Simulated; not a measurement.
Es53+, 46 electrons, occupied as [Kr] 4d10. Calculated with a radial shooting solver on a logarithmic mesh with Libxc functionals: Dirac Kohn-Sham, exchange-only PBE, spin-unpolarised, spherical densities, finite nucleus; Fermi nuclear charge, rms radius 5.85 fm (estimated from 0.836 A^(1/3) + 0.57 fm).

Normalised radial functions P(r) = r R(r) (large component), r in bohr:

```
   r/bohr * 3d3/2, o 3d5/2 (the largest magnitude, 2.84, reaches the edge; | marks zero, & curves that meet)
0.0008225 &
  0.00117 &
 0.001676 &
 0.002403 &
 0.003417 &
 0.004897 &
 0.007019 o*
  0.01006 |&
  0.01431 | o*
   0.0205 |     o*
  0.02939 |           o *
  0.04179 |                      o  *
   0.0599 |                                      o  *
  0.08585 |                                                    o *
   0.1231 |                                                     &
    0.175 |                                   * o
   0.2508 |             *o
   0.3595 | *o
   0.5111 &
   0.7326 &
```

3d3/2: eigenvalue -7200.7 eV, 0 radial nodes, <r> = 0.121 bohr, 90 % of the charge inside 0.188 bohr. 3d5/2: eigenvalue -6943.3 eV, 0 radial nodes, <r> = 0.127 bohr, 90 % of the charge inside 0.195 bohr.

Run time: the calculation behind this took 0.1 s of wall time on one thread (processor not recorded).
